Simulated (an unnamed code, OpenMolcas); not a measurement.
**C2H5FNSi (SMILES C=C[Si](N)F): the energy, rung by rung**

C2H5FNSi: 10 atoms, total charge 0, spin state doublet. As SMILES, `C=C[Si](N)F`. Geometry: relaxed at PBE0-D4/def2-TZVP. This is one conformer, not always the lowest.

```jsonl
{"atom": "C", "x (Å)": "-0.7383", "y (Å)": "1.1812", "z (Å)": "-0.9419"}
{"atom": "C", "x (Å)": "-0.6742", "y (Å)": "-0.1504", "z (Å)": "-0.9170"}
{"atom": "Si", "x (Å)": "0.6660", "y (Å)": "-1.0766", "z (Å)": "-0.0462"}
{"atom": "N", "x (Å)": "1.1603", "y (Å)": "-0.1870", "z (Å)": "1.3167"}
{"atom": "F", "x (Å)": "0.0867", "y (Å)": "-2.5443", "z (Å)": "0.2863"}
{"atom": "H", "x (Å)": "-1.5125", "y (Å)": "1.7116", "z (Å)": "-1.4891"}
{"atom": "H", "x (Å)": "-0.0139", "y (Å)": "1.7954", "z (Å)": "-0.4146"}
{"atom": "H", "x (Å)": "-1.4083", "y (Å)": "-0.7215", "z (Å)": "-1.4822"}
{"atom": "H", "x (Å)": "2.0166", "y (Å)": "-0.3825", "z (Å)": "1.8061"}
{"atom": "H", "x (Å)": "0.5009", "y (Å)": "0.3229", "z (Å)": "1.8849"}
```

Quantity: the energy change with the C2–Si3 bond stretched from 1.847 to 2.401 Å, in eV. The values are calculated.

| level | kind | program | value (eV) | less CCSD(T)/6-31G* | CPU time (all runs) |
| --- | --- | --- | --- | --- | --- |
| U-r2SCAN/6-31G* (spherical functions) | meta-GGA | OpenMolcas | 1.33 | +0.01 | – |
| UTPSS/6-31G* (spherical functions) | meta-GGA | OpenMolcas | 1.21 | -0.11 | – |
| U-r2SCAN0/6-31G* (spherical functions) | hybrid meta-GGA | unnamed code | 1.45 | +0.13 | 57 s |
| UPBE0/6-31G* (spherical functions) | global hybrid | unnamed code | 1.37 | +0.05 | 24 s |
| U-wB97M-V/6-31G* (spherical functions) | range-separated hybrid | unnamed code | 1.38 | +0.06 | 4.3 min |
| UCAM-B3LYP/6-31G* (spherical functions) | range-separated hybrid | unnamed code | 1.38 | +0.06 | 30 s |
| RPA@PBE0/6-31G* (spherical functions) | RPA | unnamed code | 1.32 | 0.00 | 34 s |
| ROCCSD(T)/6-31G* (spherical functions) | coupled cluster or CI | OpenMolcas | 1.32 | 0.00 | – |

Differences are taken from ROCCSD(T)/6-31G* (spherical functions) for orientation; it has basis-set and higher-order errors of its own. The first shape isn't each level's own minimum. The values span 1.21 to 1.45 eV. CPU times are rough (shared hosts, several kinds of processor).

Hardware for the timed runs behind this: one thread of AMD EPYC 7R43 (Zen 3) or Arm Neoverse V2. The machines were shared with other jobs. The unnamed code was a development build.
